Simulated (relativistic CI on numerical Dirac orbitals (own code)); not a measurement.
# Inner-shell lines of Se27+

Method of calculation: Dirac-Coulomb-Breit CI, orbitals from a KLI potential per configuration, model QED (radiative potential, 1s self-energy scaled to tabulated hydrogen-like ionisation energies), unscaled Slater integrals (own radial code, finite nucleus).

Configuration list: 1s2.2s2.2p3, 1s.2s2.2p4, 1s.2s2.2p3.3p, 1s2.2s.2p4, 1s.2s.2p5, 1s.2s.2p4.3p. Levels of other configurations are missing.

The table holds the strongest lines. The upper levels have an inner-shell vacancy. Auger decay, open to those above the ionisation limit, is not computed, and radiative decays to configurations outside the model are missing too. Absolute energies can be off by a few tenths of a per cent, so close lines can change order. LS names give the leading component, which can be well under half, for lower levels too. Brackets number the levels in order of energy.

```
 E (eV)                      Upper                    Lower   A (s⁻¹)  gA (s⁻¹)
11318.7     1s.2s2.2p4 4P_5/2 [14]  1s2.2s2.2p3 2D°_5/2 [3]  1.47e+14  8.84e+14
11324.3     1s.2s.2p5 2P°_3/2 [27]   1s2.2s.2p4 2P_1/2 [13]  3.41e+14  1.36e+15
11330.0     1s.2s2.2p4 4P_5/2 [14]  1s2.2s2.2p3 2D°_3/2 [2]  2.24e+14  1.34e+15
11331.4     1s.2s2.2p4 2D_5/2 [18]  1s2.2s2.2p3 2P°_3/2 [5]  4.44e+14  2.66e+15
11338.8     1s.2s.2p5 2P°_3/2 [25]   1s2.2s.2p4 2S_1/2 [11]  3.15e+14  1.26e+15
11340.6     1s.2s2.2p4 4P_3/2 [15]  1s2.2s2.2p3 2D°_5/2 [3]  3.14e+14  1.25e+15
11344.3     1s.2s2.2p4 2D_3/2 [20]  1s2.2s2.2p3 2P°_3/2 [5]  3.44e+14  1.38e+15
11344.8     1s.2s.2p5 2P°_1/2 [28]   1s2.2s.2p4 2P_1/2 [13]  5.82e+14  1.16e+15
11346.6     1s.2s.2p5 4P°_5/2 [22]    1s2.2s.2p4 4P_3/2 [7]  3.51e+14  2.10e+15
11357.7     1s.2s.2p5 2P°_3/2 [25]   1s2.2s.2p4 2D_5/2 [10]  1.01e+15  4.04e+15
11362.9     1s.2s.2p5 4P°_3/2 [23]    1s2.2s.2p4 4P_1/2 [8]  5.34e+14  2.14e+15
11364.7     1s.2s.2p5 2P°_3/2 [27]   1s2.2s.2p4 2P_3/2 [12]  6.98e+14  2.79e+15
11366.4     1s.2s2.2p4 4P_5/2 [14]  1s2.2s2.2p3 4S°_3/2 [1]  4.40e+14  2.64e+15
11371.3     1s.2s2.2p4 2P_1/2 [19]  1s2.2s2.2p3 2P°_1/2 [4]  8.65e+14  1.73e+15
11371.6     1s.2s2.2p4 4P_3/2 [17]  1s2.2s2.2p3 2D°_5/2 [3]  2.59e+14  1.03e+15
11372.9     1s.2s.2p5 4P°_5/2 [22]    1s2.2s.2p4 4P_5/2 [6]  8.82e+14  5.29e+15
11378.2     1s.2s2.2p4 2D_3/2 [20]  1s2.2s2.2p3 2P°_1/2 [4]  4.60e+14  1.84e+15
11382.5     1s.2s.2p5 2P°_1/2 [26]    1s2.2s.2p4 2D_3/2 [9]  1.78e+15  3.55e+15
11382.9     1s.2s2.2p4 4P_3/2 [17]  1s2.2s2.2p3 2D°_3/2 [2]  1.01e+15  4.04e+15
11384.0     1s.2s2.2p4 2D_5/2 [18]  1s2.2s2.2p3 2D°_5/2 [3]  8.42e+14  5.05e+15
11384.1     1s.2s.2p5 4P°_1/2 [24]    1s2.2s.2p4 4P_3/2 [7]  1.23e+15  2.46e+15
11388.3     1s.2s2.2p4 4P_3/2 [15]  1s2.2s2.2p3 4S°_3/2 [1]  1.07e+15  4.28e+15
11391.5     1s.2s.2p5 4P°_3/2 [23]    1s2.2s.2p4 4P_5/2 [6]  7.29e+14  2.92e+15
11394.0     1s.2s.2p5 2P°_3/2 [27]   1s2.2s.2p4 2D_5/2 [10]  8.50e+14  3.40e+15
11394.3     1s.2s2.2p4 4P_1/2 [16]  1s2.2s2.2p3 4S°_3/2 [1]  6.97e+14  1.39e+15
11394.6     1s.2s2.2p4 2S_1/2 [21]  1s2.2s2.2p3 2P°_3/2 [5]  1.70e+15  3.40e+15
11396.9     1s.2s2.2p4 2D_3/2 [20]  1s2.2s2.2p3 2D°_5/2 [3]  1.16e+15  4.63e+15
11401.2     1s.2s2.2p4 2P_1/2 [19]  1s2.2s2.2p3 2D°_3/2 [2]  1.03e+15  2.07e+15
13073.2  1s.2s.2p4.3p 4D°_7/2 [76]    1s2.2s.2p4 4P_5/2 [6]  1.14e+14  9.12e+14
13089.1  1s.2s.2p4.3p 4P°_5/2 [85]    1s2.2s.2p4 4P_5/2 [6]  1.68e+14  1.01e+15
13112.2  1s.2s2.2p3.3p 4P_5/2 [34]  1s2.2s2.2p3 4S°_3/2 [1]  1.55e+14  9.30e+14
13127.8  1s.2s2.2p3.3p 2D_5/2 [57]  1s2.2s2.2p3 2D°_5/2 [3]  2.68e+14  1.61e+15
13133.9  1s.2s2.2p3.3p 4P_5/2 [55]  1s2.2s2.2p3 2D°_3/2 [2]  1.28e+14  7.69e+14
13134.7  1s.2s2.2p3.3p 2F_7/2 [60]  1s2.2s2.2p3 2D°_5/2 [3]  1.57e+14  1.26e+15
13139.8  1s.2s2.2p3.3p 2D_5/2 [86]  1s2.2s2.2p3 2P°_3/2 [5]  1.26e+14  7.56e+14
```

The run behind this took 0.38 s of wall time on one thread (processor not recorded).
